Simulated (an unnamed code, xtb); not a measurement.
One start relaxed at several levels (xtb for GFN2-xTB, else the unnamed code in def2-TZVPD; the unnamed code runs restricted): [B(OH)4]−, start shape: seesaw.

```xyz
9

B      0.3216    -0.1959     0.0420
O      0.7851     0.7867     1.0762
H      0.9582     0.4084     1.9525
O     -0.1420    -1.1784    -0.9923
H     -0.3150    -0.8002    -1.8685
O      0.2424     0.9077    -0.9709
H      0.4924     1.7851    -0.6416
O     -0.8724    -0.5238     0.8886
H     -1.4703    -1.1893     0.5139
```
Charge -1, spin multiplicity 1.

Bonds are judged by distance (1.2 times the sum of covalent radii, 1.32 for bridging hydrogen, 1.5 where pieces are held stiffly; atoms across a flat four-ring of two O, N, S or halogen bridges, and doubly bridged s-block atoms, are not joined).

| level | first stationary point | lowering from it (kcal/mol) | final structure | point group | B–O bonds (Å) | O–H bonds (Å) | lowest mode (cm⁻¹) | rough cost (core-s, shared machine) |
|---|---|---|---|---|---|---|---|---|
| GFN2-xTB | minimum | 0.0 | same bonds, tetrahedral | S4 | 1.486 | 0.955 | 172 | - |
| PBE-D3(BJ) | minimum | 0.0 | same bonds, tetrahedral | S4 | 1.495 | 0.970 | 165 | 200 |
